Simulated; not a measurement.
The numbers below are computed, except where a source is named.
Valence configurations of Pa II (all share [Rn]). Code: a radial shooting solver on a logarithmic mesh with Libxc functionals. Model: scalar-relativistic Kohn-Sham, r2SCAN, spin-polarised, spherical densities, finite nucleus; open shells are filled with parallel spins first (spin-orbit coupling, left out, can overturn this in heavy ions); meta-GGA in the generalised Kohn-Sham scheme; Fermi nuclear charge, rms radius 5.6995 fm. Energies are relative to 5f2 7s2; eigenvalues in eV for spin up.

| valence | E (eV) | moment (Bohr magnetons) | e(5f) | e(6d) | e(7p) | e(7s) |
|---|---|---|---|---|---|---|
| 5f2 7s2 | 0.000 | 2 | -9.843 | - | - | -9.880 |
| 5f2 6d0.5 7s1.5 | 0.251 | 3 | -9.235 | -8.574 | - | -9.879 |
| 5f3 7s1 | 0.425 | 4 | -6.079 | - | - | -9.043 |
| 5f2 7s1.5 7p0.5 | 1.758 | 3 | -10.489 | - | -6.332 | -10.564 |
| 5f1 6d1 7s2 | 1.959 | 2 | -12.806 | -10.077 | - | -10.616 |
| 6d2 7s2 | 5.608 | 2 | - | -11.377 | - | -11.258 |
| 5f1 7s2 7p1 | 6.176 | 2 | -15.495 | - | -7.341 | -11.985 |
| 6d1 7s2 7p1 | 11.005 | 2 | - | -13.060 | -7.563 | -12.703 |
| 5f1 7p3 | 13.996 | 4 | -17.621 | - | -8.672 | - |
| 7s2 7p2 | 16.649 | 2 | - | - | -8.687 | -13.918 |

NIST lists [Rn] 5f2 7s2 as the ground configuration; this level of theory agrees among the configurations tried. The energies are those of spherical high-spin densities, not of single terms.

Cost: 10 timed runs behind this took 0.43 to 0.49 s of wall time each (median 0.46 s), on one thread (processor not recorded).
